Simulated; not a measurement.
All-electron atom: neutral titanium in [Ar] 3d2 4s2.

All-electron calculation, non-relativistic Kohn-Sham, r2SCAN, spin-polarised, spherical densities, point nucleus; open shells are filled with parallel spins first; meta-GGA in the generalised Kohn-Sham scheme. Program: a radial shooting solver on a logarithmic mesh with Libxc functionals.

Energy parts (hartree):
| part | energy |
|---|---|
| total | -849.27632 |
| kinetic | 848.50762 |
| electron-nucleus | -2011.29174 |
| Hartree | 355.39005 |
| exchange-correlation | -41.88225 |

Orbitals (lengths in bohr, moments of r in powers of bohr; r(max) is where P^2 peaks):
| orbital | occ. | eigenvalue (hartree) | r(max) | <r^2> |
|---|---|---|---|---|
| 1s down | 1 | -178.4687 | 0.04614 | 0.006612 |
| 1s up | 1 | -178.4680 | 0.04614 | 0.006612 |
| 2s up | 1 | -19.78964 | 0.2709 | 0.1263 |
| 2s down | 1 | -19.76317 | 0.2708 | 0.1260 |
| 2p up | 3 | -16.48250 | 0.2207 | 0.1042 |
| 2p down | 3 | -16.46232 | 0.2205 | 0.1039 |
| 3s up | 1 | -2.38911 | 0.8751 | 1.186 |
| 3s down | 1 | -2.30557 | 0.8751 | 1.187 |
| 3p up | 3 | -1.50476 | 0.9048 | 1.396 |
| 3p down | 3 | -1.42049 | 0.9052 | 1.398 |
| 3d up | 2 | -0.18625 | 0.9792 | 3.284 |
| 4s up | 1 | -0.17670 | 2.906 | 13.71 |
| 4s down | 1 | -0.15474 | 3.096 | 16.04 |
| 3d down | 0 | -0.10891 | 0.9875 | 4.327 |
| 4p up | 0 | -0.05156 | 3.611 | 22.59 |
| 4p down | 0 | -0.04986 | 4.062 | 27.05 |

The highest occupied level is 4s down at -4.211 eV. Summed over all electrons, <r^2> = 47.96 bohr^2, which gives a Langevin (diamagnetic) susceptibility term of -38 x 10^-6 cm^3/mol. The spin density at the nucleus is 0.2749 e/bohr^3 (1s 0.0267, 2s -0.5664, 3s 0.1382, 4s 0.6764), a Fermi contact field of 14.4 T. The density falls to 0.001 e/bohr^3 at r = 4.89 bohr. Virial ratio -V/T = 2.00091.

The run behind this took 0.41 s on one thread (processor not recorded).
